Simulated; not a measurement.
Kinetic energies: the exact non-interacting value of the Kohn-Sham orbitals and orbital-free approximations, in hartree. Species: Ru3+ [Kr] 4d5; Fr [Rn] 7s1. Calculated with a radial shooting solver on a logarithmic mesh with Libxc functionals: non-relativistic Kohn-Sham, exchange-only LDA, spin-polarised, spherical densities, point nucleus. Every spin shell is full or empty, so the densities are truly spherical. Functionals are evaluated on that one density, not self-consistently.

functional,Ru3+,Fr
exact,4433.12,22461.2
Thomas-Fermi,4189.5,21455
von Weizsacker,1922.3,7724.7
TF + vW,6111.8,29180
TF + vW/9,4403.0,22314
TF + vW/5,4573.9,23000
LC94,4436.4,22469
APBEK,4439.1,22474
revAPBEK,4447.6,22504
Perdew 92,4403.5,22315
Thakkar,4410.1,22284
Pearson,4390.8,22281
LKT,5327.4,25923
PG1,5137.3,25158
DePristo-Kress,4430.0,22419
Ernzerhof,4416.5,22358

Run times: of two timed runs behind this, the shorter took 0.43 s of wall time and the longer 0.64 s, on one thread (processor not recorded).
